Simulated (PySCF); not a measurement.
**Electron correlation in Pu (plutonium, neutral)**

[Rn] 5f6 7s2, high-spin 7F determinant. All numbers are calculated (PySCF 2.14, scalar relativity by spin-free X2C-1e, in cc-pVTZ-X2C). Frozen: [Xe] 4f14 5d10; 16 electrons correlated.

MP2 pair energies summed by pair of shells (mhartree):

```csv
pair,energy,share (%)
5f-6p,-210.48,36.4
6p-6p,-110.29,19.1
5f-5f,-99.17,17.2
5f-6s,-39.99,6.9
6p-7s,-34.38,5.9
6s-6p,-34.25,5.9
5f-7s,-25.39,4.4
7s-7s,-17.31,3.0
6s-6s,-5.27,0.9
6s-7s,-1.69,0.3
```

Total MP2 correlation energy: -578.22 mhartree.

Same-spin part -251.14 and opposite-spin part -327.07 mhartree; SCS-MP2 scales them by 1/3 and 6/5 to -476.20 mhartree.

The PySCF run behind this took 2.8 s of wall time on 2 threads of Arm Neoverse V2. The host was shared, so the time is rough. Work shared with other runs, such as the integrals, isn't counted.
